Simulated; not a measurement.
Results of a calculation; reference values are marked as such.
Md15+, 86 electrons, occupied as [Hg] 5f6 (the NIST ground configuration). Level of theory: scalar-relativistic Kohn-Sham, r2SCAN, spin-polarised, spherical densities, finite nucleus; open shells are filled with parallel spins first (spin-orbit coupling, left out, can overturn this in heavy ions); meta-GGA in the generalised Kohn-Sham scheme; Fermi nuclear charge, rms radius 5.89 fm (estimated from 0.836 A^(1/3) + 0.57 fm) (a radial shooting solver on a logarithmic mesh with Libxc functionals). Some entries of the table are withheld. Estimate them.

orbital,occ.,eigenvalue (Ry),<r> (bohr),<r^2> (bohr^2)
1s down,1,-10779.43,0.01181,0.0001988
1s up,1,-10779.43,0.01181,0.0001988
2s up,1,-2112.060,0.04949,0.002930
2s down,1,-2112.060,0.04949,0.002930
2p up,3,-1693.737,0.04751,0.002775
2p down,3,-1693.736,0.04751,0.002775
3s up,1,-566.0542,0.1280,0.01880
3s down,1,-565.9123,0.1280,0.01880
3p up,3,-452.0390,0.1345,0.02104
3p down,3,-451.8865,0.1345,0.02104
3d up,5,-366.8520,0.1231,0.01771
3d down,5,-366.7347,0.1231,0.01770
4s up,1,-168.0711,0.2744,0.08496
4s down,1,-168.0098,0.2745,0.08502
4p up,3,-130.8351,0.2996,0.1019
4p down,3,-130.7992,0.2997,0.1019
4d up,5,-98.19824,0.3095,0.1101
4d down,5,-98.14862,0.3095,0.1101
4f up,7,-65.52424,0.2988,0.1035
4f down,7,-65.40907,0.2987,0.1034
5s up,1,-55.08460,0.5548,0.3435
5s down,1,-54.71812,0.5527,0.3411
5p up,3,-43.04452,0.6244,0.4363
5p down,3,-42.56177,0.6224,0.4338
5d up,5,-31.49869,0.7024,0.5560
5d down,5,-30.94775,0.7010,0.5544
6s up,1,-23.19029,1.063,1.253
6s down,1,-22.75629,1.071,1.269
5f up,6,-20.33196,0.8319,(1)
5f down,0,-19.75511,0.8338,(2)
6p up,0,-19.11902,(3),(4)
6p down,0,-18.74282,(5),(6)
7s up,0,-12.79152,1.819,3.654
7s down,0,-12.33075,1.798,3.588

Answer. 
(1) 5f up <r^2> (bohr^2): 0.7900
(2) 5f down <r^2> (bohr^2): 0.7953
(3) 6p up <r> (bohr): 1.209
(4) 6p up <r^2> (bohr^2): 1.621
(5) 6p down <r> (bohr): 1.217
(6) 6p down <r^2> (bohr^2): 1.640

Timing: the run behind this took 0.38 s on one thread (processor not recorded).
